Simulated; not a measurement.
Reaction (ligand exchange at the Sn–N bond): `C[CH2][Sn][NH2]` + HBr → `C[CH2][Sn][Br]` + NH₃

Computed with an electronic-structure code on PBE0-D4/def2-TZVP structures; ΔE is electronic, products minus reactants. CCSD(T)/CBS is the MP2 limit (def2-TZVPP, def2-QZVPP) plus CCSD(T) − MP2 in def2-TZVPP, frozen cores. This one scheme is used for every species. Functionals use def2-TZVPP. Elements past krypton have def2 core potentials. For Br, Sn outer-core shells are correlated without core-valence functions, which leaves a few kJ/mol of doubt a bond. Scalar relativity is left out up to krypton. One conformer a species, not always the lowest.

```
          species  RPA@PBE/def2-TZVPP energy (Eh)
`C[CH2][Sn][NH2]`                      -349.00803
              HBr                     -2573.42615
 `C[CH2][Sn][Br]`                     -2865.87229
              NH₃                       -56.59828
```

**Question.** Work out ΔE.

**Answer.** ΔE = (-2865.87229) + (-56.59828) − (-349.00803) − (-2573.42615) = -0.03639 Eh = -95.5 kJ/mol. CCSD(T)/CBS gives -111.4 kJ/mol.

**Question.** What do rigid-rotor, harmonic-oscillator terms from PBE0-D4/def2-TZVP frequencies (298.15 K, 1 bar) make of the CCSD(T)/CBS value? (Best estimate.)

**Answer.** The calculation gave: ΔZPE = +10.2 kJ/mol, ΔH = -100.5 kJ/mol, ΔS = 8 J/(mol·K), ΔG = -102.8 kJ/mol. Modes under 50 cm⁻¹ make the entropy rough.

Largest T1 diagnostic among the species: 0.015.

From r2SCAN to r2SCAN0 (25 % exact exchange), in def2-TZVPP and without D4, ΔE moves by −5.8 kJ/mol. In def2-TZVPP, CCSD(T) changes the Hartree–Fock value by +24.6 kJ/mol (the triples alone add +3.1 kJ/mol) and MP2 changes it by +20.9 kJ/mol. At CCSD(T), def2-SVP lies +9.0 kJ/mol from the extrapolated value and def2-TZVPP +8.6 kJ/mol.

Wall times of runs on species here (2 to 11 atoms): PBE0-D4/def2-TZVPP single point (4 runs), 0.46 to 2.8 s each on 2 to 4 threads; PBE0-D4/def2-TZVP relaxation (4 runs), 2.4 to 58 s each on 2 to 4 threads; MP2/def2-QZVPP single point (2 runs), 14 to 22 s each on 4 threads; PBE0-D4/def2-TZVP vibrational analysis (4 runs), 3.5 s to 2.4 min each on 2 to 4 threads. They ran on various AMD EPYC, Arm Neoverse and Intel Xeon processors. The hosts were shared, so the times are rough. The program was a development build.
